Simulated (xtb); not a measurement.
xtb input (GFN1-xTB):

```bash
xtb mol.xyz --gfn 1 --sp --chrg 0 --uhf 0
```
mol.xyz:
```
11

C      2.07304060    -0.33808112     0.25238807
C      0.60253366    -0.33482711     0.08761830
C     -0.39495890     0.52994390    -0.07614989
F     -0.56437877     1.82894377    -0.17342072
O     -1.48254278    -0.28832247    -0.14853914
C     -0.48759414    -1.38738393     0.02906850
H      2.37485513    -0.79060317     1.20145341
H      2.45873052     0.68165878     0.23407819
H      2.57045911    -0.89596726    -0.54631782
H     -0.71143745    -1.92946816     0.94672183
H     -0.51098341    -2.03744479    -0.84438590
```

Output:

```
           -------------------------------------------------
          |                Calculation Setup                |
           -------------------------------------------------

           -------------------------------------------------
          |                 G F N 1 - x T B                 |
           -------------------------------------------------

        Reference                      10.1021/acs.jctc.7b00118
      * Hamiltonian:
        H0-scaling (s, p, d)           1.850000    2.250000    2.000000
        zeta-weighting                 0.000000
      * Dispersion:
        s8                             2.400000
        a1                             0.630000
        a2                             5.000000
        s9                             0.000000
      * Repulsion:
        kExp                           1.500000
        rExp                           1.000000
      * Coulomb:
        alpha                          2.000000
        third order                    atomic
        anisotropic                    false
      * Halogen bond correction:
        rad-scale                      1.300000
        damping                        0.440000

          ...................................................
          :                      SETUP                      :
          :.................................................:
          :  # basis functions                  34          :
          :  # atomic orbitals                  34          :
          :  # shells                           22          :
          :  # electrons                        34          :
          :  # halogen bonds                     0          :
          :  max. iterations                   250          :
          :  Hamiltonian                  GFN1-xTB          :
          :  restarted?                      false          :
          :  GBSA solvation                  false          :
          :  PC potential                    false          :
          :  electronic temp.          300.0000000     K    :
          :  accuracy                    1.0000000          :
          :  -> integral cutoff          0.2500000E+02      :
          :  -> integral neglect         0.1000000E-07      :
          :  -> SCF convergence          0.1000000E-05 Eh   :
          :  -> wf. convergence          0.2000000E-04 e    :
          :  Broyden damping             0.4000000          :
          :  net charge                          0          :
          :  unpaired electrons                  0          :
          ...................................................

 iter      E             dE          RMSdq      gap      omega  full diag
   1    -21.0472701 -0.210473E+02  0.857E+00    5.55       0.0  T
   2    -21.1197118 -0.724417E-01  0.501E+00    4.98       1.0  T
   3    -21.1137500  0.596183E-02  0.192E+00    5.27       1.0  T
   4    -21.1243321 -0.105821E-01  0.288E-01    5.03       1.0  T
   5    -21.1251591 -0.826925E-03  0.547E-02    5.07       1.0  T
   6    -21.1251719 -0.128799E-04  0.439E-03    5.06       6.9  T
   7    -21.1251720 -0.739809E-07  0.116E-03    5.06      26.0  T
   8    -21.1251720 -0.606821E-08  0.198E-04    5.06     152.4  T
   9    -21.1251720 -0.999698E-10  0.844E-05    5.06     357.2  T

   *** convergence criteria satisfied after 9 iterations ***

         #    Occupation            Energy/Eh            Energy/eV
      -------------------------------------------------------------
         1        2.0000           -0.8803932             -23.9567
       ...           ...                  ...                  ...
        11        2.0000           -0.5562731             -15.1370
        12        2.0000           -0.5495625             -14.9544
        13        2.0000           -0.5440194             -14.8035
        14        2.0000           -0.5124135             -13.9435
        15        2.0000           -0.5116557             -13.9229
        16        2.0000           -0.4985135             -13.5652
        17        2.0000           -0.4186206             -11.3912 (HOMO)
        18                         -0.2325007              -6.3267 (LUMO)
        19                         -0.1505049              -4.0954
        20                         -0.1439473              -3.9170
        21                         -0.0967402              -2.6324
        22                         -0.0774771              -2.1083
       ...                                ...                  ...
        34                          0.7138612              19.4252
      -------------------------------------------------------------
                  HL-Gap            0.1861199 Eh            5.0646 eV
             Fermi-level           -0.3255607 Eh           -8.8590 eV

 SCC (total)                   0 d,  0 h,  0 min,  0.012 sec
 SCC setup                      ...        0 min,  0.000 sec (  0.983%)
 Dispersion                     ...        0 min,  0.000 sec (  0.456%)
 classical contributions        ...        0 min,  0.000 sec (  0.199%)
 integral evaluation            ...        0 min,  0.004 sec ( 32.734%)
 iterations                     ...        0 min,  0.003 sec ( 28.609%)
 molecular gradient             ...        0 min,  0.004 sec ( 35.559%)
 printout                       ...        0 min,  0.000 sec (  1.348%)

         :::::::::::::::::::::::::::::::::::::::::::::::::::::
         ::                     SUMMARY                     ::
         :::::::::::::::::::::::::::::::::::::::::::::::::::::
         :: total energy             -20.940216473716 Eh    ::
         :: gradient norm              0.038275755307 Eh/a0 ::
         :: HOMO-LUMO gap              5.064579919999 eV    ::
         ::.................................................::
         :: SCC energy               -21.125172019357 Eh    ::
         :: -> electrostatic           0.054498618980 Eh    ::
         :: repulsion energy           0.188089094605 Eh    ::
         :: dispersion energy         -0.003133548965 Eh    ::
         :: halogen bond corr.         0.000000000000 Eh    ::
         :: add. restraining           0.000000000000 Eh    ::
         :: total charge               0.000000000000 e     ::
         :::::::::::::::::::::::::::::::::::::::::::::::::::::

           -------------------------------------------------
          |                Property Printout                |
           -------------------------------------------------

    * Orbital Energies and Occupations

         #    Occupation            Energy/Eh            Energy/eV
      -------------------------------------------------------------
         1        2.0000           -0.8803932             -23.9567
       ...           ...                  ...                  ...
         5        2.0000           -0.6581086             -17.9080
         6        2.0000           -0.6271399             -17.0653
         7        2.0000           -0.6237741             -16.9738
         8        2.0000           -0.6217070             -16.9175
         9        2.0000           -0.5853547             -15.9283
        10        2.0000           -0.5763386             -15.6830
        11        2.0000           -0.5562731             -15.1370
        12        2.0000           -0.5495625             -14.9544
        13        2.0000           -0.5440194             -14.8035
        14        2.0000           -0.5124135             -13.9435
        15        2.0000           -0.5116557             -13.9229
        16        2.0000           -0.4985135             -13.5652
        17        2.0000           -0.4186206             -11.3912 (HOMO)
        18                         -0.2325007              -6.3267 (LUMO)
        19                         -0.1505049              -4.0954
Note: The following floating-point exceptions are signalling: IEEE_DENORMAL
normal termination of xtb
        20                         -0.1439473              -3.9170
        21                         -0.0967402              -2.6324
        22                         -0.0774771              -2.1083
        23                         -0.0766177              -2.0849
        24                         -0.0647228              -1.7612
        25                          0.0045205               0.1230
        26                          0.0271398               0.7385
        27                          0.1265514               3.4436
        28                          0.2022895               5.5046
       ...                                ...                  ...
        34                          0.7138612              19.4252
      -------------------------------------------------------------
                  HL-Gap            0.1861199 Eh            5.0646 eV
             Fermi-level           -0.3255607 Eh           -8.8590 eV

  Mulliken/CM5 charges         n(s)   n(p)   n(d)
     1C    -0.06289 -0.20547   0.995  3.068  0.000
     2C    -0.14638 -0.15757   1.069  3.078  0.000
     3C     0.45820  0.50043   0.977  2.565  0.000
     4F    -0.22834 -0.24889   1.817  5.412  0.000
     5O    -0.43365 -0.50143   1.727  4.706  0.000
     6C     0.19045  0.11230   1.021  2.788  0.000
     7H     0.03733  0.08875   0.963  0.000  0.000
     8H     0.04586  0.09827   0.954  0.000  0.000
     9H     0.03733  0.08875   0.963  0.000  0.000
    10H     0.05105  0.11243   0.949  0.000  0.000
    11H     0.05105  0.11243   0.949  0.000  0.000

Wiberg/Mayer (AO) data.
largest (>0.10) Wiberg bond orders for each atom

 ---------------------------------------------------------------------------
     #   Z sym  total        # sym  WBO       # sym  WBO       # sym  WBO
 ---------------------------------------------------------------------------
     1   6 C    3.996 --     2 C    1.034     8 H    0.981     9 H    0.974
                             7 H    0.974
     2   6 C    3.929 --     3 C    1.704     1 C    1.034     6 C    0.982
                             5 O    0.108
     3   6 C    3.812 --     2 C    1.704     5 O    1.026     4 F    0.962
     4   9 F    1.116 --     3 C    0.962
     5   8 O    2.099 --     3 C    1.026     6 C    0.890     2 C    0.108
     6   6 C    3.882 --     2 C    0.982    10 H    0.971    11 H    0.971
                             5 O    0.890
     7   1 H    1.007 --     1 C    0.974
     8   1 H    1.001 --     1 C    0.981
     9   1 H    1.007 --     1 C    0.974
    10   1 H    1.010 --     6 C    0.971
    11   1 H    1.010 --     6 C    0.971
 ---------------------------------------------------------------------------

Topologies differ in total number of bonds
Writing topology from bond orders to xtbtopo.mol

 dipole moment from electron density (au)
     X       Y       Z
   0.9194  -0.8837   0.1562  total (Debye):    3.266

           -------------------------------------------------
          | TOTAL ENERGY              -20.940216473716 Eh   |
          | GRADIENT NORM               0.038275755307 Eh/α |
          | HOMO-LUMO GAP               5.064579919999 eV   |
           -------------------------------------------------

------------------------------------------------------------------------
------------------------------------------------------------------------
 total:
 SCF:
```
